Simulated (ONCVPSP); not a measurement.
# hydrogen (H): ONCV pseudisation with PBEsol, scalar-relativistic reference atom.

```
Element                 : hydrogen (H)
Generator               : ONCVPSP 4.0.1
Type                    : optimised norm-conserving Vanderbilt (ONCV)
Functional              : PBEsol
Relativity              : scalar-relativistic
Frozen core             : none
Valence charge          : 1
Reference configuration : 1s1
Partial waves           : 1s: rc 1.35 bohr, ncon 4, nbas 7, qcut 4.2 1/bohr, 2 projectors, debl 1.2 Ha; p scattering state at 0.19 Ha: rc 1.35 bohr, ncon 4, nbas 7, qcut 4.9 1/bohr, 2 projectors, debl 3.8 Ha
Local potential         : polynomial inside 1.15 bohr (lpopt 5, dvloc0 0 Ha)
Core correction         : none
```

What the tests gave:

```json
{
  "Cutoffs needed": "12 Ha and 57 Ha (the cutoffs (Ha) at which the residual kinetic energy of the hardest occupied pseudo-wave falls to 1 and 0.1 mHa per electron)",
  "Ghost test": "no bound ghost flagged; no localised positive-energy state flagged"
}
```

Generation and tests took about 1.2 s on one core of a shared server CPU.
